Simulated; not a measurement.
Dispersion coefficients C6 (hartree bohr^6) between ground-configuration atoms and ions, from the Casimir-Polder integral (3/pi) of alpha_A(iw) alpha_B(iw). Method: non-relativistic Kohn-Sham, exchange-only LDA, spin-unpolarised, spherical densities, point nucleus; computed with a radial shooting solver on a logarithmic mesh with Libxc functionals. Response by self-consistent Sternheimer equations with the Hartree and adiabatic exchange-only LDA kernel. For heavy and open-shell atoms this level of theory can miss by tens of per cent.

C6       In    In+   In2+   In3+   In4+   In5+   In6+
In     1028
In+   418.9  190.1
In2+  240.0  113.2  68.85
In3+  81.54  44.36  29.07  15.14
In4+  62.16  34.39  22.80  12.22  9.905
In5+  49.18  27.54  18.41  10.07  8.202  6.814
In6+  39.99  22.59  15.21  8.450  6.902  5.750  4.862

Static polarisabilities (bohr^3): In ([Kr] 4d10 5s2 5p1) 97.24, In+ ([Kr] 4d10 5s2) 27.27, In2+ ([Kr] 4d10 5s1) 14.50, In3+ ([Kr] 4d10) 3.449, In4+ ([Kr] 4d9) 2.539, In5+ ([Kr] 4d8) 1.960, In6+ ([Kr] 4d7) 1.566. The combination rule 2 Ca Cb / ((alpha_b/alpha_a) Ca + (alpha_a/alpha_b) Cb) gives 113.5 for In2+-In+, against 113.2 from the integral.

Time and hardware: 7 timed runs behind this took 0.43 to 0.59 s of wall time each (median 0.44 s), on one thread (processor not recorded).
